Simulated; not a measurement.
Removal energies from the bohrium ion Bh5+, [Rn] 5f14 6d2, by Delta-SCF beside the eigenvalue of the level emptied. Method: scalar-relativistic Kohn-Sham, LDA (Slater exchange, Perdew-Wang correlation), spin-polarised, spherical densities, finite nucleus; Fermi nuclear charge, rms radius of each element as measured or else 0.836 A^(1/3) + 0.57 fm; computed with a radial shooting solver on a logarithmic mesh with Libxc functionals. Open shells are filled with parallel spins first.

removed from,final configuration,Delta-SCF (eV),-eigenvalue (eV)
6d,[Rn] 5f14 6d1,61.637,55.455
5f,[Rn] 5f13 6d2,102.79,92.268
6p,[Hg] 5f14 6p5 6d2,105.87,98.183
6s,[Xe] 4f14 5d10 5f14 6s1 6p6 6d2,162.28,153.39

Run times: 5 timed runs behind this took 0.43 to 0.47 s of wall time each (median 0.46 s), on one thread (processor not recorded).
